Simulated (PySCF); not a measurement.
**Two-component Hartree-Fock for Bh⁶⁶⁺ (bohrium, charge +66)**

Start: [Kr] 4d5; 4d3/2 filled at m_j = -3/2, -1/2, +1/2, +3/2; 4d5/2 filled at m_j = +5/2. Calculated with PySCF 2.14 in an uncontracted even-tempered set (15 s from 13 bohr⁻², ratio 2.8; 14 p from 17 bohr⁻², ratio 2.8; 9 d from 17 bohr⁻², ratio 2.8; 3 f from 64 bohr⁻², ratio 3): generalised Hartree-Fock with the X2C-1e Hamiltonian and a Gaussian nucleus; one run each with spin-orbit coupling (SO) switched off, then screened by Boettger's factors.

```json
{"spinor shell": "1s1/2", "electrons": "2", "ε, spin-free (eV)": "-174161.5", "ε, screened SO (eV)": "-173928.6", "weight of nominal j (screened SO)": "1.000", "rms radius, screened SO (bohr)": "0.0118"}
{"spinor shell": "2s1/2", "electrons": "2", "ε, spin-free (eV)": "-38093.7", "ε, screened SO (eV)": "-38012.9", "weight of nominal j (screened SO)": "1.000", "rms radius, screened SO (bohr)": "0.0483"}
{"spinor shell": "2p1/2", "electrons": "2", "ε, spin-free (eV)": "-30583.3", "ε, screened SO (eV)": "-36985.7", "weight of nominal j (screened SO)": "1.000", "rms radius, screened SO (bohr)": "0.0397"}
{"spinor shell": "3s1/2", "electrons": "2", "ε, spin-free (eV)": "-13016.1", "ε, screened SO (eV)": "-12985.5", "weight of nominal j (screened SO)": "1.000", "rms radius, screened SO (bohr)": "0.123"}
{"spinor shell": "3p1/2", "electrons": "2", "ε, spin-free (eV)": "-10952.4", "ε, screened SO (eV)": "-12521.1", "weight of nominal j (screened SO)": "1.000", "rms radius, screened SO (bohr)": "0.116"}
{"spinor shell": "3p3/2", "electrons": "4", "ε, spin-free (eV)": "-10952.4", "ε, screened SO (eV)": "-10438.3", "weight of nominal j (screened SO)": "1.000", "rms radius, screened SO (bohr)": "0.138"}
{"spinor shell": "3d3/2", "electrons": "4", "ε, spin-free (eV)": "-9547.6", "ε, screened SO (eV)": "-9768.2", "weight of nominal j (screened SO)": "1.000", "rms radius, screened SO (bohr)": "0.118"}
{"spinor shell": "3d5/2", "electrons": "6", "ε, spin-free (eV)": "-9547.6", "ε, screened SO (eV)": "-9377.1", "weight of nominal j (screened SO)": "1.000", "rms radius, screened SO (bohr)": "0.124"}
{"spinor shell": "4s1/2", "electrons": "2", "ε, spin-free (eV)": "-5999.6", "ε, screened SO (eV)": "-5988.0", "weight of nominal j (screened SO)": "1.000", "rms radius, screened SO (bohr)": "0.258"}
{"spinor shell": "4p1/2", "electrons": "2", "ε, spin-free (eV)": "-5262.0", "ε, screened SO (eV)": "-5797.6", "weight of nominal j (screened SO)": "1.000", "rms radius, screened SO (bohr)": "0.252"}
{"spinor shell": "4p3/2", "electrons": "4", "ε, spin-free (eV)": "-5262.0", "ε, screened SO (eV)": "-5081.4", "weight of nominal j (screened SO)": "1.000", "rms radius, screened SO (bohr)": "0.285"}
{"spinor shell": "4d3/2", "electrons": "4", "ε, spin-free (eV)": "-4733.8", "ε, screened SO (eV)": "-4795.4", "weight of nominal j (screened SO)": "0.999", "rms radius, screened SO (bohr)": "0.270"}
{"spinor shell": "4d5/2", "electrons": "1", "ε, spin-free (eV)": "-4733.8", "ε, screened SO (eV)": "-4662.5", "weight of nominal j (screened SO)": "1.000", "rms radius, screened SO (bohr)": "0.279"}
```

**Question.** Where does 2p3/2 lie, and what is the 2p spin-orbit splitting (screened SO)?

**Answer.** At -28605.9 eV, 8379.8 eV above 2p1/2.

```
   quantity     spin-free   screened SO
E (hartree)  -37761.65371  -38027.37938
        M_J           5/2           5/2
       ⟨J²⟩         8.750         8.751
       ⟨L²⟩         0.000         7.689
       ⟨S²⟩         8.750         2.918
```

Each row is a mean over spinors that exchange with the open shell spreads, by up to 23.789 eV (4p3/2).

Breit and QED terms are absent; they matter most for the inner s and p1/2 levels.

Densities and radii are taken from the X2C orbitals without a picture-change correction, which distorts them close to the nucleus.

Without spin-orbit coupling the j labels of p, d and f shells carry no meaning; the spin-free column gives the mean over the occupied spinors of each nl shell.

Timing: of two timed runs behind this, the shorter took 9.8 s of wall time and the longer 25 s, on one thread of Arm Neoverse N1. The hosts were shared with other jobs, which can slow a run. Work shared with other runs, such as the integrals, isn't counted.
